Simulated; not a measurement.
CH$_{6}$FGeNSi, SMILES `N[Si]1(F)[CH2][GeH2]1` at its PBE0-D4/def2-TZVP geometry, where that method's forces vanish. Total charge 0; spin multiplicity 1.

| atom | x (Å) | y (Å) | z (Å) |
| --- | --- | --- | --- |
| N1 | -1.6417 | 0.9890 | -0.6068 |
| Si2 | -0.3006 | 0.6618 | 0.3717 |
| F3 | -0.1858 | 1.5795 | 1.6778 |
| C4 | 0.1237 | -1.1068 | 0.6312 |
| Ge5 | 1.5965 | -0.2351 | -0.5173 |
| H6 | -2.5522 | 0.6184 | -0.3850 |
| H7 | -1.6971 | 1.8210 | -1.1700 |
| H8 | 0.4892 | -1.4159 | 1.6083 |
| H9 | -0.4595 | -1.8856 | 0.1462 |
| H10 | 1.6719 | -0.7856 | -1.9444 |
| H11 | 2.9556 | -0.2407 | 0.1885 |

(1) For each bond, give half the difference of the two atoms' forces along it (eV/Å; positive pushes the atoms apart) under PBE-D4, r2SCAN-D4, B3LYP-D4, ωB97M-V in def2-TZVPP. (Best estimate.)

## Answers

(1) Computed: 
```
   bond  length (Å)  PBE-D4  r2SCAN-D4  B3LYP-D4  ωB97M-V
 N1–Si2       1.692   -0.01       0.02      0.04     0.08
  N1–H6       1.008    0.19       0.02     -0.01    -0.03
  N1–H7       1.006    0.18       0.01     -0.02    -0.04
 Si2–F3       1.600    0.47       0.06      0.15     0.13
 Si2–C4       1.837   -0.03      -0.03      0.05    -0.10
Si2–Ge5       2.279   -0.05      -0.01      0.09    -0.08
 C4–Ge5       2.061    0.17       0.12      0.27     0.02
  C4–H8       1.088    0.08      -0.03     -0.11    -0.04
  C4–H9       1.087    0.07      -0.02     -0.11    -0.05
Ge5–H10       1.531    0.04      -0.05     -0.06    -0.06
Ge5–H11       1.531    0.05      -0.05     -0.06    -0.07
```

B3LYP here is the variant with VWN-RPA as its local correlation; programs differ in this.

Wall times of runs on this molecule (11 atoms): PBE-D4/def2-TZVPP single point, 3.5 s; PBE0-D4/def2-TZVPP single point, 4.6 s; B3LYP-D4/def2-TZVPP single point, 7 s; B97M-V/def2-TZVPP single point, 12 s; PBE0-D4/def2-TZVP relaxation, 54 s; PBE0-D4/def2-TZVP vibrational analysis, 3.7 min. They ran on 4 threads of Arm Neoverse V1. The hosts were shared, and the program was a development build.
